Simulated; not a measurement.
Isoelectronic series with 5 electrons, all held in the configuration [He] 2s2 2p1, which need not be the ground one along the series. Method: Dirac Kohn-Sham, BLYP, spin-unpolarised, spherical densities, point nucleus; open shells fill j = l - 1/2 first; computed with a radial shooting solver on a logarithmic mesh with Libxc functionals. Total energies (hartree) and orbital eigenvalues (eV) (* marks an orbital that is empty in some or all of the ions):

\begin{tabular}{lrrrrrr}
ion & E (hartree) & 3s1/2* & 2p3/2* & 2p1/2 & 2s1/2 & 1s1/2 \\ \hline
Ra83+ & -11906.2685 & -12143.25 & -24837.29 & -28205.50 & -28560.16 & -114923.3 \\
Cm91+ & -14657.5086 & -14979.60 & -29895.57 & -35056.84 & -35487.10 & -141330.3 \\
Rf99+ & -17916.4789 & -18313.95 & -35464.17 & -43264.77 & -43795.60 & -172449.4 \\
Cn107+ & -21852.5455 & -22294.27 & -41556.98 & -53303.65 & -53977.44 & -209777.5 \\
\end{tabular}

Cost: 4 timed runs behind this needed 0.03 s of wall time each, on one thread (processor not recorded).
